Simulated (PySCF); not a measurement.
Species: 2-bromobutane, C4H9Br.
Numbering: `[CH3:1][CH2:2][C@H:3]([CH3:4])[Br:5]` (hydrogens: H6, H7, H8 on C1; H9, H10 on C2; H11 on C3; H12, H13, H14 on C4)

All values: wB97X-D/pcSseg-2 (PySCF, non-relativistic), on one gas-phase PBE0-D3(BJ)/def2-TZVP geometry that isn't relaxed in the solvent. The solvent is an IEF-PCM continuum (van der Waals radii × 1.2). The model holds no explicit solvent molecules, cavitation or dispersion. Spin–orbit coupling is left out although an atom past zinc is present.

Gas phase at wB97X-D/pcSseg-2: HOMO -9.62 eV, LUMO 1.90 eV, dipole 2.31 D.

**Question.** What does the continuum do to the energy, the frontier levels and the dipole at wB97X-D/pcSseg-2 in chloroform?

**Answer.** 
```tsv
solvent	ε	E(solvent) − E(gas) (kJ/mol)	polarisation term (kJ/mol)	distortion of the solute (kJ/mol)	HOMO (eV)	LUMO (eV)	dipole (D)
chloroform	4.711	-8.67	-9.99	1.32	-9.73	1.93	2.97
```

The polarisation term is half the interaction of the solute with the surface charges that it induces; the rest is the cost of distorting the solute's density. The sum is the electrostatic part of solvation alone.

**Question.** Which radius a makes the point-dipole formula ΔE = −[(ε − 1)/(2ε + 1)]·μ²/a³ give the value in chloroform, with the gas-phase dipole?

**Answer.** μ = 0.910 au and |ΔE| = 0.00330 Eh give a = 2.37 Å; the farthest nucleus lies 2.80 Å from the centroid of the nuclei, so such a sphere wouldn't even hold the nuclei. The formula assumes a rigid point dipole at the centre of a sphere.

The values belong to the conformer `[CH3:1][CH2:2][C@H:3]([CH3:4])[Br:5]`: C1–C2–C3–C4 -174°.

The pairwise dispersion term of wB97X-D wasn't added to the energies; at a given geometry it leaves orbitals and properties as they are.

Cost: of two timed runs behind this (wB97X-D/pcSseg-2 NMR shielding; inputs of 14 atoms), the shorter needed 2.5 min of wall time and the longer 4.1 min, on 2 threads of Intel Xeon at 2.5 GHz. The hosts were shared with other jobs.
